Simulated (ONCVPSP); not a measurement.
**PBEsol ONCV dataset for Dy (Z = 66), scalar-relativistic all-electron reference.**

ONCVPSP 4.0.1 input, shortened (lines: element, Z, core and valence counts, functional; n l f; lmax; l rc ep ncon nbas qcut; lloc lpopt rc5 dvloc0; l nproj debl; icmod fcfact rcfact), PBEsol, scalar-relativistic:

```
  Dy 66.00    8    5  -116133      upf
    1    0    2.00
    2    0    2.00
    2    1    6.00
    3    0    2.00
    3    1    6.00
    3    2   10.00
    4    0    2.00
    4    1    6.00
    4    2   10.00
    4    3   10.00
    5    0    2.00
    5    1    6.00
    6    0    2.00
    3
    0    2.35    0.00    5    8    5.70
    1    2.10    0.00    3    6    5.60
    2    0.70    0.00    4    8   13.80
    3    0.70    0.00    4    7   16.80
    4    3    0.55   -1.00
    0    3    2.50
    1    2    1.10
    2    3    1.80
    3    1    2.40
    0    0.00    0.00
```

All-electron outer shells of the reference configuration (PBEsol, scalar-relativistic, ld1.x):

| shell | level (eV) | outermost node (bohr) | outermost maximum (bohr) |
| --- | --- | --- | --- |
| 4d | -152.89 | 0.26 | 0.53 |
| 5s | -48.96 | 0.63 | 1.16 |
| 5p | -25.38 | 0.67 | 1.33 |
| 6s | -3.76 | 1.57 | 3.48 |
| 4f | -3.15 | – | 0.54 |

(1) Does this generation succeed?

Answers

(1) No. ONCVPSP 4.0.1 stopped with "sratom123: lschfb convergence ERROR n,l,iter= 4 3 4": the all-electron bound-state solver failed for one shell.

Cost: the ONCVPSP run behind this lasted 0.05 s of wall time on one thread (processor not recorded).
